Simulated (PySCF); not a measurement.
Br2ClHOSi. Atoms are numbered in the order given.

```xyz
6

O     -1.6273    -0.7046    -1.1161
Si    -0.4514    -0.3240    -0.0414
Cl    -0.6851    -1.3714     1.7039
Br     1.4524    -0.8568    -0.9801
Br    -0.4948     1.8271     0.4494
H     -2.5337    -0.4742    -0.8838
```
Charge 0, spin multiplicity 1.

The structure is a stationary point at PBE0-D3(BJ)/def2-SVP. This is a generated structure with no PubChem entry under its InChIKey; it may be hypothetical. Other conformers were not sampled.

Calculation: PBE/def2-TZVP run with PySCF.

ESP charges are fitted to the potential on shells at 1.4 to 2.0 van der Waals radii. Atomic charges (e):

| atom | meta-Löwdin | ESP fit |
|---|---|---|
| O1 | -0.71 | -0.40 |
| Si2 | 1.01 | -0.06 |
| Cl3 | -0.26 | [?] |
| Br4 | -0.19 | [?] |
| Br5 | -0.22 | [?] |
| H6 | 0.37 | [?] |

**Question.** What belongs in the gaps? (Estimate from the structure and the level; the computed values follow.)

**Answer.** 
- Cl3, ESP fit: -0.01
- Br4, ESP fit: 0.06
- Br5, ESP fit: -0.01
- H6, ESP fit: 0.42

Computed Mayer and Wiberg (Löwdin basis) orders of the bonds:
```
bond     Mayer  Wiberg
-------  -----  ------
O1–Si2    1.31    1.75
Si2–Cl3   1.22    1.85
Si2–Br4   1.23    1.84
Si2–Br5   1.19    1.80
O1–H6     0.87    1.00
```
